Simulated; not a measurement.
Reactions of `S[SiH2][TeH]`.

Calculated with an electronic-structure code (gas phase, PBE0-D4/def2-TZVP geometries, no zero-point term in ΔE). CBS: MP2 limit from def2 TZ/QZ plus the TZ coupled-cluster correction, frozen cores. This one scheme is used for every species. Functionals use def2-TZVPP. Elements past krypton have def2 core potentials. For Ga, Ge, Se, Te outer-core shells are correlated without core-valence functions, which leaves a few kJ/mol of doubt a bond. Scalar relativity is left out up to krypton. One conformer a species, not always the lowest. Close contacts that the SMILES don't draw, and that count in the energies: S···Ga 2.84 Å in `[CH3][GaH][SiH2]S`.

```
                                                                 reaction  PBE0-D4 (kJ/mol)
                              `S[SiH2][TeH]` + NH₃ → `N[SiH2][TeH]` + H₂S                12
                     `S[SiH2][TeH]` + `[SiH3]S` → `[SiH3]S[SiH2]S` + H₂Te                -6
              `S[SiH2][TeH]` + `C#CC[SeH]` → `S[SiH2]C[SeH]` + `C#C[TeH]`                71
      `S[SiH2][TeH]` + `Cl[SiH2][SeH]` → `[SeH][SiH2][TeH]` + `S[SiH2]Cl`                -7
                                   `S[SiH2][TeH]` + H₂ → `[SiH3]S` + H₂Te                47
`S[SiH2][TeH]` + `[OH][GeH2][SiH3]` → `O[SiH2][TeH]` + `[SiH3][GeH2][SH]`               -61
`S[SiH2][TeH]` + `[CH3][GaH][B]1CS1` → `[TeH]B1CS1` + `[CH3][GaH][SiH2]S`                -7
                            `S[SiH2][TeH]` + `CC` → `CC[TeH]` + `[SiH3]S`               108
`S[SiH2][TeH]` + `O=CO[SiH2][SiH3]` → `[SiH3][SiH2]O[SiH2]S` + `O=C[TeH]`                -8
                        `S[SiH2][TeH]` + `OCCO` → `OC[SiH2][TeH]` + `OCS`               111
```

Question: Give the CCSD(T)/CBS values in the same order. (An estimate is asked.)

Answer: Computed: 8, -5, 59, -7, 46, -63, 0, 98, -20, 112 kJ/mol.

Largest T1 diagnostic: 0.016, for `O=C[TeH]`.

Wall times of runs on species here (2 to 13 atoms): PBE0-D4/def2-TZVPP single point (28 runs), 0.05 to 6 s each on 2 to 4 threads; PBE0-D4/def2-TZVP relaxation (28 runs), 0.15 to 77 s each on 2 to 4 threads; CCSD(T)/def2-TZVPP single point (28 runs), 0.1 s to 16 min each on 2 to 4 threads, plus one NVIDIA H100 GPU for one of the runs; PBE0-D4/def2-TZVP vibrational analysis (22 runs), 0.15 s to 2.8 min each on 2 to 4 threads. They ran on various AMD EPYC, Arm Neoverse and Intel Xeon processors (where recorded). Some hosts and some GPUs were shared, and the program was a development build.
